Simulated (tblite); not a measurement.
C₈H₁₃NO.
Atom-mapped SMILES: `[CH3:1][N:2]([CH3:3])[C:4](=[O:5])[C@@H:6]1[CH:7]=[CH:8][CH2:9][CH2:10]1` (hydrogens: H11, H12, H13 on C1; H14, H15, H16 on C3; H17 on C6; H18 on C7; H19 on C8; H20, H21 on C9; H22, H23 on C10)

Computed with GFN2-xTB (tblite), gas phase: L-BFGS steps from a force-field or distance-geometry start until the largest atomic force falls under 0.01 eV/Å.

Step 0: E = -836.4647 eV
```
atom  x, y, z in Å  |  force x, y, z in eV/Å
C1      2.8620    0.3556   -0.9987   -0.420  -0.190   0.205
N2      1.7535   -0.0487   -0.1423   -1.210   0.222   0.210
C3      2.0912   -1.0966    0.8365   -0.576   0.575  -0.487
C4      0.5159    0.5692   -0.2937    0.625  -0.378   0.167
O5      0.3251    1.4179   -1.1446    0.255  -0.288   0.234
C6     -0.6248    0.1369    0.6590    0.406   0.172   0.349
C7     -1.2983   -1.0991    0.1449   -0.304  -0.478  -0.250
C8     -2.4941   -0.8345   -0.3728    0.360  -0.578  -0.144
C9     -2.8189    0.6127   -0.3069   -0.488   0.242   0.161
C10    -1.7880    1.1434    0.6852    0.091   0.739   0.183
H11     3.1785   -0.5075   -1.5850    0.154   0.019  -0.070
H12     3.6773    0.7060   -0.3721    0.222   0.012   0.033
H13     2.5652    1.1610   -1.6747   -0.195  -0.181   0.213
H14     2.5147   -1.9472    0.2960    0.037   0.048   0.116
H15     2.8212   -0.6880    1.5342    0.155  -0.103   0.054
H16     1.2183   -1.4423    1.4119    0.356   0.237  -0.423
H17    -0.2429    0.0259    1.6852    0.119  -0.083  -0.273
H18    -0.8513   -2.0910    0.1720   -0.007   0.389   0.044
H19    -3.1485   -1.5701   -0.8305    0.136   0.244   0.114
H20    -3.8344    0.7926    0.0643    0.041  -0.017  -0.198
H21    -2.7194    1.0834   -1.2908    0.003  -0.083   0.093
H22    -1.4875    2.1746    0.4476    0.115  -0.389  -0.041
H23    -2.2196    1.1728    1.6993    0.125  -0.131  -0.290
```

Step 1: E = -836.5227 eV
```
atom  x, y, z in Å  |  force x, y, z in eV/Å
C1      2.8560    0.3529   -0.9958   -0.329  -0.138   0.270
N2      1.7362   -0.0456   -0.1393   -0.082  -0.084   0.071
C3      2.0830   -1.0884    0.8295   -0.168   0.391  -0.288
C4      0.5248    0.5638   -0.2913   -0.182  -0.020   0.141
O5      0.3287    1.4138   -1.1412    0.229  -0.214   0.157
C6     -0.6190    0.1394    0.6640   -0.021   0.018  -0.051
C7     -1.3026   -1.1059    0.1413    0.220   0.027   0.087
C8     -2.4889   -0.8427   -0.3748   -0.090   0.087  -0.170
C9     -2.8258    0.6161   -0.3046    0.070  -0.071   0.113
C10    -1.7867    1.1540    0.6878    0.042   0.032  -0.002
H11     3.1807   -0.5072   -1.5860    0.060   0.044   0.014
H12     3.6805    0.7062   -0.3717    0.012  -0.067  -0.023
H13     2.5624    1.1584   -1.6717   -0.203  -0.157   0.191
H14     2.5152   -1.9465    0.2976   -0.043   0.184   0.101
H15     2.8235   -0.6895    1.5350   -0.017  -0.107  -0.116
H16     1.2234   -1.4390    1.4058    0.133   0.160  -0.279
H17    -0.2412    0.0247    1.6813    0.173  -0.107  -0.034
H18    -0.8514   -2.0854    0.1726    0.103   0.107   0.040
H19    -3.1466   -1.5666   -0.8289    0.005   0.066   0.008
H20    -3.8339    0.7923    0.0615   -0.175   0.003  -0.094
H21    -2.7194    1.0822   -1.2895   -0.013  -0.078   0.090
H22    -1.4858    2.1691    0.4470    0.205  -0.008  -0.113
H23    -2.2179    1.1710    1.6951    0.070  -0.068  -0.111
```

Step 2: E = -836.5415 eV
```
atom  x, y, z in Å  |  force x, y, z in eV/Å
C1      2.8489    0.3499   -0.9904   -0.123  -0.080   0.157
N2      1.7308   -0.0463   -0.1373    0.075  -0.051  -0.018
C3      2.0781   -1.0797    0.8229    0.070   0.121  -0.072
C4      0.5237    0.5622   -0.2883   -0.220  -0.077   0.213
O5      0.3336    1.4091   -1.1377    0.123   0.016  -0.047
C6     -0.6180    0.1402    0.6642   -0.094  -0.023  -0.025
C7     -1.2998   -1.1070    0.1420   -0.080   0.224  -0.026
C8     -2.4893   -0.8431   -0.3782    0.214   0.133   0.044
C9     -2.8263    0.6157   -0.3021    0.074  -0.057   0.054
C10    -1.7856    1.1570    0.6883    0.048  -0.143  -0.075
H11     3.1822   -0.5064   -1.5859   -0.004   0.062   0.069
H12     3.6814    0.7051   -0.3720   -0.092  -0.096  -0.033
H13     2.5582    1.1550   -1.6677   -0.212  -0.141   0.185
H14     2.5146   -1.9431    0.2997   -0.062   0.208   0.057
H15     2.8237   -0.6916    1.5332   -0.059  -0.064  -0.151
H16     1.2269   -1.4354    1.3996   -0.008   0.122  -0.189
H17    -0.2378    0.0226    1.6798    0.158  -0.094  -0.007
H18    -0.8497   -2.0822    0.1734    0.158  -0.015   0.039
H19    -3.1460   -1.5647   -0.8283   -0.060  -0.012  -0.048
H20    -3.8368    0.7923    0.0592   -0.140  -0.006  -0.075
H21    -2.7196    1.0806   -1.2876   -0.012  -0.063   0.084
H22    -1.4819    2.1676    0.4449    0.206   0.070  -0.121
H23    -2.2162    1.1693    1.6922    0.041  -0.034  -0.014
```

Q: Estimate the geometry and energy of step 3. (The exact step hangs on the optimiser's Hessian estimate; all steps are aligned on step 2, rigid shifts and turns removed.)

A: E = -836.5562 eV, largest force 0.328 eV/Å
```
atom  x, y, z in Å  |  force x, y, z in eV/Å
C1      2.8397    0.3453   -0.9822    0.100   0.016  -0.043
N2      1.7254   -0.0474   -0.1358    0.101   0.000  -0.056
C3      2.0748   -1.0689    0.8151    0.200  -0.188   0.179
C4      0.5194    0.5581   -0.2805   -0.137   0.156  -0.102
O5      0.3407    1.4054   -1.1357    0.019  -0.022   0.044
C6     -0.6184    0.1408    0.6648   -0.101  -0.044   0.055
C7     -1.3006   -1.1038    0.1412    0.259   0.003   0.095
C8     -2.4834   -0.8418   -0.3800   -0.209   0.109  -0.080
C9     -2.8261    0.6147   -0.2985    0.017  -0.012  -0.012
C10    -1.7835    1.1577    0.6874    0.045  -0.099  -0.078
H11     3.1837   -0.5043   -1.5844   -0.073   0.043   0.108
H12     3.6805    0.7020   -0.3729   -0.160  -0.098   0.005
H13     2.5496    1.1487   -1.6598   -0.216  -0.088   0.148
H14     2.5128   -1.9356    0.3030   -0.033   0.137  -0.048
H15     2.8228   -0.6951    1.5283   -0.028   0.032  -0.109
H16     1.2302   -1.4292    1.3894   -0.157   0.069  -0.067
H17    -0.2313    0.0186    1.6778    0.103  -0.078   0.003
H18    -0.8446   -2.0793    0.1751    0.110   0.053   0.022
H19    -3.1467   -1.5629   -0.8288    0.020   0.043  -0.015
H20    -3.8421    0.7921    0.0552   -0.039  -0.036  -0.056
H21    -2.7200    1.0777   -1.2840   -0.005  -0.035   0.044
H22    -1.4738    2.1672    0.4403    0.161   0.031  -0.095
H23    -2.2138    1.1670    1.6890    0.024   0.010   0.056
```

The energy changes by -0.0148 eV. The first-order estimate −F·Δx gives -0.0268 eV and the mean of the old and new forces, exact on a quadratic surface, -0.0146 eV. The step makes an angle of 36° with the force vector and moves no atom by more than 0.014 Å.

What follows is the cost of the whole relaxation. Time: 0.51 s of wall time. Hardware: one thread, Arm Neoverse V1 (aarch64), no GPU, shared host.
